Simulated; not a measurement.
Values are calculated unless marked as measured or tabulated.
Species: C2+. Configuration: [He] 2s2. Level of theory: scalar-relativistic Kohn-Sham, BP86, spin-polarised, spherical densities, finite nucleus; Fermi nuclear charge, rms radius 2.4702 fm (a radial shooting solver on a logarithmic mesh with Libxc functionals).

Local quantities along the radius. ELF = 1/(1 + alpha^2) is the electron localisation function; alpha = (tau - tau_W)/tau_unif compares the Pauli kinetic energy density with that of the uniform gas (summed over spins); s = |grad rho|/(2 (3 pi^2)^(1/3) rho^(4/3)) is the reduced gradient. tau is taken from the large components.

r (bohr),ELF,alpha,s
0.01385,1.000,4.285e-06,0.4094
0.01692,1.000,6.609e-06,0.4135
0.02067,1.000,0.00001031,0.4189
0.02525,1.000,0.00001630,0.4258
0.03083,1.000,0.00002617,0.4346
0.03766,1.000,0.00004281,0.4457
0.046,1.000,0.00007159,0.4598
0.05618,1.000,0.0001230,0.4777
0.06862,1.000,0.0002182,0.5005
0.08382,1.000,0.0004029,0.5298
0.1024,1.000,0.0007805,0.5679
0.126,1.000,0.001653,0.6207
0.154,1.000,0.003660,0.6892
0.188,1.000,0.008861,0.7834
0.2297,0.999,0.02394,0.9158
0.2805,0.995,0.07387,1.105
0.3426,0.934,0.2648,1.369
0.4185,0.468,1.067,1.675
0.5111,0.066,3.754,1.714
0.6243,0.031,5.609,0.9779
0.7625,0.168,2.229,0.3535
0.9314,0.837,0.4418,0.3922
1.138,0.994,0.07475,0.6467
1.401,1.000,0.01116,0.9998
1.711,1.000,0.001636,1.496
2.089,1.000,0.0002045,2.340
2.552,1.000,0.00002031,3.976
3.117,1.000,1.473e-06,7.498
3.807,1.000,6.852e-08,16.07
4.65,1.000,1.814e-09,41.26

On this mesh the ELF has minima near r = 0.62 bohr, which separate the shells.

Time and hardware: the calculation behind this took 0.1 s of wall time on one thread (processor not recorded).
